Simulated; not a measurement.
Exchange energies: the exact (Fock) value of the Kohn-Sham orbitals and density-functional approximations, as 100 (|E| - |E exact|)/|E exact|, negative where the magnitude is too small. Species: Cs4+ [Kr] 4d10 5s2 5p3; Cu+ [Ar] 3d10. Method: non-relativistic Kohn-Sham, exchange-only B88, spin-polarised, spherical densities, point nucleus; computed with a radial shooting solver on a logarithmic mesh with Libxc functionals. Every spin shell is full or empty, so the densities are truly spherical. Functionals are evaluated on that one density, not self-consistently.

functional,Cs4+,Cu+
exact (hartree),-182.881,-65.4151
LDA,-4.70,-5.69
B88,+0.02,+0.48
PBE,-0.43,-0.01
PBEsol,-2.20,-2.34
revPBE,-0.30,+0.22
PW91,-0.01,+0.43
WC,-0.84,-0.67
AM05,-4.39,-5.14
B86b,-0.02,+0.51
TPSS,-0.33,+0.40
revTPSS,-0.93,-0.34
MS2,-0.61,+0.01
Tao-Mo,-0.83,-0.18

Run times: of two timed runs behind this, the shorter took 0.26 s of wall time and the longer 0.31 s, on one thread (processor not recorded).
